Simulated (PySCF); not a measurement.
Cartesian coordinates in Å; atom numbers follow the order of the lines, from 1:
```xyz
18

C    -0.9008   -2.0602   -0.4674
C    -1.1136   -0.6086   -0.7424
C    -0.6007    0.4341   -0.0663
C    -0.9020    1.8463   -0.4753
C     0.3345    0.2902    1.1047
Si    2.1396    0.1825    0.5422
H    -1.8512   -2.5600   -0.2119
H    -0.5084   -2.5773   -1.3589
H    -0.1952   -2.2431    0.3547
H    -1.7687   -0.3769   -1.5910
H    -1.3971    2.3961    0.3435
H     0.0240    2.3996   -0.7086
H    -1.5536    1.8849   -1.3596
H     0.1171   -0.6071    1.7055
H     0.2398    1.1537    1.7841
H     3.0637    0.1645    1.7201
H     2.4895    1.3575   -0.3143
H     2.3544   -1.0651   -0.2518
```

Method: structure optimised with PBE0-D3(BJ)/def2-SVP, σ from GIAO-KT3/pcSseg-1, in PySCF 2.14.0 with density-fitted response routines (no relativistic terms, in vacuum, fast rotation and ring inversion assumed for equivalent nuclei, a single conformation).

Shifts are taken against calculated references (same method and geometry level): TMS for 13C and 1H and 29Si.

```csv
atoms,nucleus,count,δ (ppm)
C2,13C,1,117.2
H14/H15,1H,2,?
C3,13C,1,128.3
H10,1H,1,5.17
C1,13C,1,17.3
H11/H12/H13,1H,3,1.76
H16/H17/H18,1H,3,?
C5,13C,1,14.7
H7/H8/H9,1H,3,?
Si6,29Si,1,-70.6
C4,13C,1,27.3
```

Question: Estimate the values marked ?.

Answer: 
- H16/H17/H18: 3.69 ppm, hydrogen on a silicon bonded to C
- H14/H15: 1.74 ppm, hydrogen on an allylic sp3 CH2 bonded to Si; allylic position
- H7/H8/H9: 1.71 ppm, hydrogen on an allylic methyl carbon; allylic position

Shifts are as computed, not scaled to solution data. Of 1309 compounds with measured shifts, 239 miss one by over three times the rms of a fit or turn the order of signals round; such compounds aren't used in these exercises.

Run time: the KT3/pcSseg-1 NMR shielding run behind this (18 atoms in its input) took 32 s of wall time on one thread of Arm Neoverse V1, with a peak memory of 0.72 GiB. The host was shared with other jobs, which can slow a run.
